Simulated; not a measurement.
Start from `[SiH3]CS[SiH3]` and change one element to get `[SiH3]C[Se][SiH3]`.

PBE0-D4/def2-TZVP geometries, multiplicity 1. Each molecule was computed in one conformer, which needn't be the lowest.

Scalar relativity is left out up to krypton. Spin–orbit coupling is left out; it splits and shifts lone-pair levels of the heavy atoms by tenths of an eV.

```
                                        property  `[SiH3]CS[SiH3]`
             HOMO–LUMO gap (PBE/def2-TZVPP) / eV              4.69
size of the dipole moment (B3LYP/def2-TZVPP) / D              1.16
            HOMO–LUMO gap (PBE0/def2-TZVPP) / eV              6.73
              HOMO energy (PBE0/def2-TZVPP) / eV             -6.89
               HOMO energy (PBE/def2-TZVPP) / eV             -5.73
  size of the dipole moment (PBE/def2-TZVPP) / D              1.13
```

(1) What does the change do to each property? (An estimate is asked.)

Answers

(1) The calculation gave: 
```tsv
property	`[SiH3]C[Se][SiH3]`	shift
HOMO–LUMO gap (PBE/def2-TZVPP) / eV	4.24	-0.45
size of the dipole moment (B3LYP/def2-TZVPP) / D	1.06	-0.10
HOMO–LUMO gap (PBE0/def2-TZVPP) / eV	6.20	-0.53
HOMO energy (PBE0/def2-TZVPP) / eV	-6.63	0.26
HOMO energy (PBE/def2-TZVPP) / eV	-5.53	0.20
size of the dipole moment (PBE/def2-TZVPP) / D	1.02	-0.11
```

With PBE0 the HOMO rises by 0.26 eV and the LUMO falls by 0.27 eV, so the gap narrows by about 0.53 eV. PBE moves the HOMO by 0.20 eV and ωB97M-V by 0.28 eV. Dipoles are sizes alone; their direction can turn.

Positive LUMOs are unbound, so they and the gaps depend on the basis.

B3LYP here is the variant with VWN-RPA as its local correlation; programs differ in this.

Wall-clock times of runs on species here (12 atoms): PBE0-D4/def2-TZVPP single point (2 runs), 3.2 to 4.4 s each; B97M-V/def2-TZVPP single point, 7 s; wB97M-V/def2-TZVPP single point (2 runs), 10 to 14 s each; PBE0-D4/def2-TZVP relaxation (2 runs), 26 to 38 s each; PBE0-D4/def2-TZVP vibrational analysis, 2.1 min. They ran on 4 threads of AMD EPYC 7B13. The hosts were shared, so the times are rough. The program was a development build.
